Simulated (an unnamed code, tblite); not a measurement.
Removing an electron: Hf(C5H4Me)2(CCH)2 (C16H16Hf). The state is a singlet with charge 0. Geometry: PBE-D4/def2-SVP. The unnamed code, gas phase; energy differences of separate SCF runs; the oxidised species was run as a doublet alone.

```xyz
33

Hf   -0.2162   -0.2459    0.0110
C    -0.0660    0.8623   -2.3004
C     0.5910    0.1531   -3.4469
C    -1.4519    0.8031   -1.9443
C    -1.6651    1.6231   -0.7991
C    -0.4072    2.2023   -0.4364
C     0.5699    1.7380   -1.3651
H     1.6567   -0.0531   -3.2273
H     0.5450    0.7691   -4.3704
H     0.0903   -0.8128   -3.6528
H    -2.2124    0.2061   -2.4611
H    -2.6254    1.7912   -0.2958
H    -0.2288    2.8997    0.3915
H     1.6366    1.9896   -1.3586
C     0.2105    0.0523    2.5112
C     1.3564    0.8763    3.0215
C    -1.1166    0.5070    2.2407
C    -1.9065   -0.6078    1.8203
C    -1.0724   -1.7658    1.8439
C     0.2289   -1.3583    2.2516
H     2.3170    0.5355    2.5890
H     1.4317    0.7968    4.1272
H     1.2298    1.9490    2.7754
H    -1.4695    1.5394    2.3589
H    -2.9673   -0.5830    1.5400
H    -1.3730   -2.7810    1.5637
H     1.1092   -2.0056    2.3423
C    -0.9218   -2.0130   -1.1169
C    -1.2326   -3.0119   -1.7837
H    -1.4889   -3.8929   -2.3593
C     1.9805   -0.5237   -0.0778
C     3.2023   -0.7239   -0.1572
H     4.2657   -0.9152   -0.2351
```

In the def2 sets Hf takes a core potential; there is no spin–orbit coupling. The xTB rows come from tblite. Single mean-field runs in def2-TZVP are fitted with def2-universal-jkfit.

Task: Estimate orbital energies and vertical ionisation energies at: GFN1-xTB; GFN2-xTB; PBE-D4/def2-TZVP; PBE0-D4/def2-TZVP; CAM-B3LYP-D4/def2-TZVP.

Result: 
```tsv
level	−HOMO (eV)	vertical IE (eV)	−LUMO (eV)	HOMO–LUMO gap (eV)
GFN1-xTB	10.87	12.93	8.54	2.33
GFN2-xTB	9.55	11.67	7.00	2.55
PBE-D4/def2-TZVP	5.58	7.61	2.51	3.06
PBE0-D4/def2-TZVP	6.55	7.94	1.70	4.85
CAM-B3LYP-D4/def2-TZVP	7.75	8.24	0.66	7.08
```

Relaxing the oxidised species (PBE-D4/def2-SVP) changes its energy by -0.09 eV at PBE-D4/def2-TZVP, so the adiabatic ionisation energy to this nearest minimum is 7.51 eV. At PBE0-D4/def2-TZVP it is 7.84 eV.   Raw xTB energy differences between charge states are shifted by several eV; the methods need an empirical correction for them.

Wall times with 33 atoms in the input: PBE-D4/def2-TZVP single point in the unnamed code (3 runs), 12 to 16 s each on one NVIDIA H100 GPU, with 2 threads; CAM-B3LYP-D4/def2-TZVP single point in the unnamed code (2 runs), 15 to 19 s each on one NVIDIA H100 GPU, with 2 threads; PBE0-D4/def2-TZVP single point in the unnamed code (2 runs), 13 to 23 s each on one NVIDIA H100 GPU, with 2 threads. They ran on 2 threads of AMD EPYC 7R13, plus one NVIDIA H100 GPU. The times give a sense of scale, and aren't a controlled comparison. The hosts and some GPUs were shared with other jobs. The unnamed code was a development build.
